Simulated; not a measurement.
Values are calculated unless marked as measured or tabulated.
All-electron atom: neutral platinum in [Xe] 4f14 5d9 6s1.

Code: a radial shooting solver on a logarithmic mesh with Libxc functionals. Model: scalar-relativistic Kohn-Sham, SOGGA, spin-unpolarised, spherical densities, point nucleus.

Energy parts (eV):
| part | energy |
|---|---|
| total | -500900.58 |
| kinetic | 558756.94 |
| electron-nucleus | -1245064.30 |
| Hartree | 194887.80 |
| exchange-correlation | -9481.02 |

Orbitals (lengths in bohr, moments of r in powers of bohr; <r^-3> diverges for s and p1/2; r(max) is where P^2 peaks; r(90%) holds 90 % of the orbital's charge):
[
 {"orbital": "1s", "occ.": "2", "eigenvalue (eV)": "-78410.98", "r(90%)": "0.0313", "<r^2>": "0.0004061", "<r^-3>": "-", "r(max)": "0.01062"},
 {"orbital": "2s", "occ.": "2", "eigenvalue (eV)": "-13774.70", "r(90%)": "0.112", "<r^2>": "0.006202", "<r^-3>": "-", "r(max)": "0.06123"},
 {"orbital": "2p", "occ.": "6", "eigenvalue (eV)": "-11937.73", "r(90%)": "0.106", "<r^2>": "0.005203", "<r^-3>": "24230", "r(max)": "0.05059"},
 {"orbital": "3s", "occ.": "2", "eigenvalue (eV)": "-3235.253", "r(90%)": "0.274", "<r^2>": "0.04005", "<r^-3>": "-", "r(max)": "0.1726"},
 {"orbital": "3p", "occ.": "6", "eigenvalue (eV)": "-2700.421", "r(90%)": "0.281", "<r^2>": "0.04108", "<r^-3>": "5515", "r(max)": "0.1718"},
 {"orbital": "3d", "occ.": "10", "eigenvalue (eV)": "-2120.613", "r(90%)": "0.264", "<r^2>": "0.03402", "<r^-3>": "690.0", "r(max)": "0.1398"},
 {"orbital": "4s", "occ.": "2", "eigenvalue (eV)": "-694.8148", "r(90%)": "0.595", "<r^2>": "0.1945", "<r^-3>": "-", "r(max)": "0.3899"},
 {"orbital": "4p", "occ.": "6", "eigenvalue (eV)": "-519.4347", "r(90%)": "0.641", "<r^2>": "0.2221", "<r^-3>": "1319", "r(max)": "0.4101"},
 {"orbital": "4d", "occ.": "10", "eigenvalue (eV)": "-306.5645", "r(90%)": "0.699", "<r^2>": "0.2536", "<r^-3>": "143.6", "r(max)": "0.4182"},
 {"orbital": "4f", "occ.": "14", "eigenvalue (eV)": "-69.9953", "r(90%)": "0.833", "<r^2>": "0.3248", "<r^-3>": "27.14", "r(max)": "0.3848"},
 {"orbital": "5s", "occ.": "2", "eigenvalue (eV)": "-101.7429", "r(90%)": "1.36", "<r^2>": "1.018", "<r^-3>": "-", "r(max)": "0.8687"},
 {"orbital": "5p", "occ.": "6", "eigenvalue (eV)": "-55.9273", "r(90%)": "1.61", "<r^2>": "1.383", "<r^-3>": "216.2", "r(max)": "0.9777"},
 {"orbital": "5d", "occ.": "9", "eigenvalue (eV)": "-6.0657", "r(90%)": "2.71", "<r^2>": "3.512", "<r^-3>": "11.46", "r(max)": "1.263"},
 {"orbital": "6s", "occ.": "1", "eigenvalue (eV)": "-5.5788", "r(90%)": "4.41", "<r^2>": "9.828", "<r^-3>": "-", "r(max)": "2.377"}
]

The highest occupied level is 6s at -5.579 eV. Summed over all electrons, <r^2> = 61.28 bohr^2, which gives a Langevin (diamagnetic) susceptibility term of -48.5 x 10^-6 cm^3/mol.

The run behind this needed 0.33 s on one thread (processor not recorded).
